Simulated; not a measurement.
Reactions of C₂H₆O₂Sn (`CC(=O)[O][SnH3]`).

Isolated molecules relaxed with PBE0-D4/def2-TZVP; ΔE leaves out vibrations. CBS: MP2 limit from def2 TZ/QZ plus the TZ coupled-cluster correction, frozen cores. This one scheme is used for every species. Functionals use def2-TZVPP. Triplets are unrestricted, without spin–orbit coupling. def2 core potentials past Kr. For Ga, Ge, Sn, Te outer-core shells are correlated without core-valence functions, which leaves a few kJ/mol of doubt a bond. Scalar relativity is left out up to krypton. One conformer a species, not always the lowest. Close contacts that the SMILES don't draw, and that count in the energies: Sn···O 2.65 Å in `CC(=O)[O][SnH3]`.

```tsv
reaction	B2PLYP (kcal/mol)	HF/CBS(def2) (kcal/mol)	PBE-D4 (kcal/mol)	CCSD(T)/CBS(def2) (kcal/mol)
`CC(=O)[O][SnH3]` + H₂ → `O=C[O][SnH3]` + CH₄	-10.8	-12.6	-9.0	-8.9
`CC(=O)[O][SnH3]` + `C[SiH2]O` → `O[SiH2][CH2][SnH3]` + acetic acid	14.1	15.5	12.6	13.1
`CC(=O)[O][SnH3]` + CH₃SH → `C[S][SnH3]` + acetic acid	-2.1	-2.3	-3.6	-1.9
`CC(=O)[O][SnH3]` + `NCN` → `CNCN` + `O=C[O][SnH3]`	13.2	14.2	12.9	14.0
`CC(=O)[O][SnH3]` + `[GeH3][TeH]` → `C[Te][GeH3]` + `O=C[O][SnH3]`	5.8	8.7	5.6	5.3
`CC(=O)[O][SnH3]` + `[SiH3]S` → `[SiH3][S][SnH3]` + acetic acid	-4.8	-5.4	-6.3	-5.1
`CC(=O)[O][SnH3]` + `[OH][AlH][SiH3]` → `[OH][Al]([SiH3])[SnH3]` + acetic acid	-0.5	1.3	-3.7	-0.2
`CC(=O)[O][SnH3]` + `[CH3][GaH][CH2]F` → `F[CH2][GaH][SnH3]` + `COC(C)=O`	15.1	13.3	13.3	16.8
`CC(=O)[O][SnH3]` → `O=C[O][SnH3]` + `[CH2]` (triplet)	108.6	76.9	112.3	111.3
`CC(=O)[O][SnH3]` → `OC(O)=[CH][SnH3]`	40.5	43.4	38.1	38.7
```

Largest T1 diagnostic: 0.017, for `O=C[O][SnH3]`.

Wall-clock times of runs on species here (2 to 12 atoms): PBE-D4/def2-TZVPP single point (22 runs), 0.1 to 4.9 s each; PBE0-D4/def2-TZVPP single point (22 runs), 0.05 to 7 s each; PBE0-D4/def2-TZVP vibrational analysis (18 runs), 0.15 s to 5.2 min each; CCSD(T)/def2-TZVPP single point (22 runs), 0.1 s to 8.4 min each. They ran on 2 to 4 threads of various AMD EPYC, Arm Neoverse and Intel Xeon processors (where recorded). Some hosts were shared with other jobs. The program was a development build.
